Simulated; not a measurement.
The numbers below are computed, except where a source is named.
Pu, 94 electrons, occupied as [Xe] 4f14 5d10 5f6 6s1.75 6p6 7s2 7p0.25 (fractional occupations, a model configuration).

Level of theory: scalar-relativistic Kohn-Sham, PBEsol, spin-polarised, spherical densities, finite nucleus; open shells are filled with parallel spins first (spin-orbit coupling, left out, can overturn this in heavy ions); Fermi nuclear charge, rms radius 5.8948 fm (a radial shooting solver on a logarithmic mesh with Libxc functionals).

Energy parts (Ry):
| part | energy |
|---|---|
| total | -59083.6132 |
| kinetic | 70009.4711 |
| electron-nucleus | -150064.7504 |
| Hartree | 21939.0654 |
| exchange-correlation | -967.3993 |

Orbitals (lengths in bohr, moments of r in powers of bohr; <r^-3> diverges for s and p1/2; r(90%) holds 90 % of the orbital's charge):
1s up: occ. 1; eigenvalue (Ry) -8976.874; <r^4> 1.749e-07; <r> 0.01323; r(90%) 0.0246
1s down: occ. 1; eigenvalue (Ry) -8976.873; <r^4> 1.749e-07; <r> 0.01323; r(90%) 0.0246
2s up: occ. 1; eigenvalue (Ry) -1692.548; <r^4> 0.00002369; <r> 0.05551; r(90%) 0.0868
2s down: occ. 1; eigenvalue (Ry) -1692.546; <r^4> 0.00002369; <r> 0.05551; r(90%) 0.0868
2p up: occ. 3; eigenvalue (Ry) -1396.736; <r^-3> 52050; <r^4> 0.00002200; <r> 0.05200; r(90%) 0.0851
2p down: occ. 3; eigenvalue (Ry) -1396.734; <r^-3> 52050; <r^4> 0.00002200; <r> 0.05200; r(90%) 0.0851
3s up: occ. 1; eigenvalue (Ry) -430.3102; <r^4> 0.0008342; <r> 0.1432; r(90%) 0.210
3s down: occ. 1; eigenvalue (Ry) -430.2676; <r^4> 0.0008341; <r> 0.1432; r(90%) 0.210
3p up: occ. 3; eigenvalue (Ry) -348.5796; <r^-3> 12730; <r^4> 0.001010; <r> 0.1479; r(90%) 0.221
3p down: occ. 3; eigenvalue (Ry) -348.5352; <r^-3> 12730; <r^4> 0.001010; <r> 0.1479; r(90%) 0.221
3d up: occ. 5; eigenvalue (Ry) -279.6972; <r^-3> 1388; <r^4> 0.0007815; <r> 0.1347; r(90%) 0.208
3d down: occ. 5; eigenvalue (Ry) -279.6621; <r^-3> 1388; <r^4> 0.0007814; <r> 0.1347; r(90%) 0.208
4s up: occ. 1; eigenvalue (Ry) -110.9564; <r^4> 0.01667; <r> 0.3095; r(90%) 0.442
4s down: occ. 1; eigenvalue (Ry) -110.9265; <r^4> 0.01667; <r> 0.3095; r(90%) 0.442
4p up: occ. 3; eigenvalue (Ry) -84.26159; <r^-3> 3386; <r^4> 0.02337; <r> 0.3341; r(90%) 0.482
4p down: occ. 3; eigenvalue (Ry) -84.23537; <r^-3> 3385; <r^4> 0.02336; <r> 0.3341; r(90%) 0.482
4d up: occ. 5; eigenvalue (Ry) -58.11672; <r^-3> 337.9; <r^4> 0.02918; <r> 0.3463; r(90%) 0.512
4d down: occ. 5; eigenvalue (Ry) -58.08791; <r^-3> 337.8; <r^4> 0.02914; <r> 0.3462; r(90%) 0.512
4f up: occ. 7; eigenvalue (Ry) -30.69889; <r^-3> 76.23; <r^4> 0.03247; <r> 0.3405; r(90%) 0.526
4f down: occ. 7; eigenvalue (Ry) -30.65571; <r^-3> 76.23; <r^4> 0.03236; <r> 0.3404; r(90%) 0.526
5s up: occ. 1; eigenvalue (Ry) -24.87381; <r^4> 0.2936; <r> 0.6402; r(90%) 0.903
5s down: occ. 1; eigenvalue (Ry) -24.73283; <r^4> 0.2907; <r> 0.6387; r(90%) 0.900
5p up: occ. 3; eigenvalue (Ry) -16.53860; <r^-3> 818.8; <r^4> 0.4882; <r> 0.7220; r(90%) 1.03
5p down: occ. 3; eigenvalue (Ry) -16.35390; <r^-3> 826.5; <r^4> 0.4821; <r> 0.7198; r(90%) 1.02
5d up: occ. 5; eigenvalue (Ry) -7.96243; <r^-3> 66.84; <r^4> 0.9938; <r> 0.8451; r(90%) 1.23
5d down: occ. 5; eigenvalue (Ry) -7.73138; <r^-3> 67.73; <r^4> 0.9821; <r> 0.8418; r(90%) 1.23
6s up: occ. 1; eigenvalue (Ry) -3.78500; <r^4> 7.107; <r> 1.411; r(90%) 2.00
6s down: occ. 0.75; eigenvalue (Ry) -3.53307; <r^4> 7.453; <r> 1.424; r(90%) 2.03
6p up: occ. 3; eigenvalue (Ry) -1.80494; <r^-3> 129.2; <r^4> 18.26; <r> 1.755; r(90%) 2.54
6p down: occ. 3; eigenvalue (Ry) -1.61232; <r^-3> 121.1; <r^4> 20.34; <r> 1.794; r(90%) 2.61
7s up: occ. 1; eigenvalue (Ry) -0.33545; <r^4> 491.6; <r> 3.960; r(90%) 5.81
5f up: occ. 6; eigenvalue (Ry) -0.32532; <r^-3> 6.594; <r^4> 14.79; <r> 1.380; r(90%) 2.26
7s down: occ. 1; eigenvalue (Ry) -0.29569; <r^4> 576.0; <r> 4.115; r(90%) 6.05
7p up: occ. 0.25; eigenvalue (Ry) -0.09790; <r^-3> 7.615; <r^4> 2924; <r> 5.994; r(90%) 9.06
5f down: occ. 0; eigenvalue (Ry) -0.08990; <r^-3> 6.180; <r^4> 35.65; <r> 1.505; r(90%) 2.56
7p down: occ. 0; eigenvalue (Ry) -0.07749; <r^-3> 6.915; <r^4> 3340; <r> 6.218; r(90%) 9.36

The highest occupied level is 7p up at -1.332 eV. The spin density at the nucleus is 426.8 e/bohr^3 (1s 1.2, 2s -1.7, 3s -13.3, 4s 12.1, 5s -57.4, 6s 467.5, 7s 18.5). The density falls to 0.001 e/bohr^3 at r = 5.30 bohr. The electron density at the nucleus is 8.014e+06 e/bohr^3 (large components only).

The run behind this took 0.47 s of wall time on one thread (processor not recorded).
